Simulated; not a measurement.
Task: Neutral berkelium: order these configurations by energy. All-electron calculation, Dirac Kohn-Sham, PBE, spin-unpolarised, spherical densities, finite nucleus; Fermi nuclear charge, rms radius of each element as measured or else 0.836 A^(1/3) + 0.57 fm. Program: a radial shooting solver on a logarithmic mesh with Libxc functionals. Sub-shells are occupied by j as written (lower j first in brackets). [Rn] 5f(5/2: 6, 7/2: 2) 6d(3/2: 1, 5/2: 0) 7s2; [Rn] 5f(5/2: 6, 7/2: 2) 7s2 7p(1/2: 1, 3/2: 0); [Rn] 5f(5/2: 6, 7/2: 3) 6d(3/2: 1, 5/2: 0) 7s1; [Rn] 5f(5/2: 6, 7/2: 3) 7s1 7p(1/2: 1, 3/2: 0); [Rn] 5f(5/2: 6, 7/2: 3) 7s2.

Result: From the lowest, in eV above it: [Rn] 5f(5/2: 6, 7/2: 3) 7s2 0.000; [Rn] 5f(5/2: 6, 7/2: 3) 7s1 7p(1/2: 1, 3/2: 0) 2.689; [Rn] 5f(5/2: 6, 7/2: 2) 6d(3/2: 1, 5/2: 0) 7s2 2.768; [Rn] 5f(5/2: 6, 7/2: 3) 6d(3/2: 1, 5/2: 0) 7s1 2.799; [Rn] 5f(5/2: 6, 7/2: 2) 7s2 7p(1/2: 1, 3/2: 0) 3.700.

Cost: 5 timed runs behind this needed 0.21 to 5.2 s of wall time each (median 0.23 s), on one thread (processor not recorded).
